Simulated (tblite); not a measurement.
Give a GFN2-xTB geometry of `C#C[C@@H]1[C]=CCN1C` [radical]. (Doublet state.)

```
atom  x, y, z in Å
C1     3.0707   -0.5660    0.7326
C2     2.0322   -0.2920    0.2053
C3     0.7667    0.0506   -0.4250
C4     0.6028    1.5221   -0.5762
C5    -0.4273    2.0158    0.0623
C6    -1.1783    0.8839    0.7265
N7    -0.3610   -0.3044    0.4592
C8    -1.0956   -1.4799    0.0843
H9     3.9820   -0.8110    1.1911
H10    0.7051   -0.4688   -1.3957
H11   -0.7634    3.0332    0.1125
H12   -1.3010    1.0126    1.8087
H13   -2.1747    0.8041    0.2688
H14   -1.8278   -1.6955    0.8633
H15   -1.6296   -1.3730   -0.8743
H16   -0.4084   -2.3228    0.0126
```

Orientation and origin are arbitrary. Atoms count from 1 in this order. The 5-membered ring C3–C4–C5–C6–N7 has internal angles of 102.4° to 114.2° (sum 540°, against 540° for a flat polygon); it is almost planar, 0.02 Å rms from its mean plane, widest ring torsion 5°. C5 (carbon bonded to 2 C and H) is planar (angles 128.9°, 122.3° and 108.8°, sum 360.0°, 0.02 Å off the plane of its three neighbours). N7 (nitrogen bonded to 3 C) is pyramidal (angles 115.5°, 115.2° and 109.9°, sum 340.6°, 0.38 Å off the plane of its three neighbours). The C–N distances run from 1.436 Å (N7–C8, drawn single) to 1.476 Å (C3–N7, drawn single), a spread of 0.040 Å.

Bonds between heavy atoms (Å): C1≡C2 1.196, C2–C3 1.455, C3–C4 1.488, C4=C5 1.309, C5–C6 1.512, C6–N7 1.467, N7–C8 1.436, C3–N7 1.476.

Structure optimised with GFN2-xTB, isolated species. This method treats the open shell by occupation alone, without spin polarisation.

Point group: C1 (no symmetry element, even within 0.4 Å). Its GFN2-xTB frequencies are all real (lowest 43 cm⁻¹).

On Arm Neoverse V2, one thread, shared host, this took 0.52 s wall. That covers the optimisation of the geometry.

The numbers are calculated, not measured.
